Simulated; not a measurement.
CH$_{3}$Cl$_{2}$InS (`C[S][In]([Cl])[Cl]`). The species carries charge 0 and has multiplicity 1. In: def2 effective core potential. All single points use the PBE0-D4/def2-TZVP geometry. It is one conformer, not always the lowest.

```xyz
8

C     1.298   -0.776   -0.090
S    -0.384   -1.336    0.330
In   -1.577    0.680    0.160
Cl   -0.434    2.611   -0.424
Cl   -3.840    0.899    0.536
H     1.663   -0.036    0.619
H     1.926   -1.665   -0.030
H     1.347   -0.376   -1.101
```

Problem. What is the dipole moment at r2SCAN/def2-TZVPP? (An estimate is asked.)

Solution. Computed: 2.80 D, with components (2.39, -1.45, -0.16) D in this frame, pointing from negative to positive charge.

Problem. And with PBE, B3LYP, ωB97M-V? (An estimate is asked.)

Solution. The program gave: PBE 2.74 D, B3LYP 2.73 D, ωB97M-V 2.60 D.

Problem. Give the Mulliken charges with r2SCAN, ωB97M-V, PBE in def2-TZVPP. (Estimate.)

Solution. The program gave:
| atom | r2SCAN | ωB97M-V | PBE |
| --- | --- | --- | --- |
| C1 | -0.14 | -0.35 | -0.26 |
| S2 | -0.27 | -0.21 | -0.25 |
| In3 | 0.84 | 0.75 | 0.77 |
| Cl4 | -0.37 | -0.33 | -0.34 |
| Cl5 | -0.35 | -0.31 | -0.32 |
| H6 | 0.10 | 0.15 | 0.14 |
| H7 | 0.09 | 0.14 | 0.13 |
| H8 | 0.10 | 0.15 | 0.14 |

B3LYP here is the variant with VWN-RPA as its local correlation; programs differ in this.

Wall-clock times of runs on this molecule (8 atoms): PBE0-D4/def2-TZVPP single point, 4.4 s; B97M-V/def2-TZVPP single point, 12 s; wB97M-V/def2-TZVPP single point, 15 s; PBE0-D4/def2-TZVP relaxation, 99 s; PBE0-D4/def2-TZVP vibrational analysis, 2.8 min. They ran on 4 threads of Arm Neoverse V2. The hosts were shared, so the times are rough. The program was a development build.
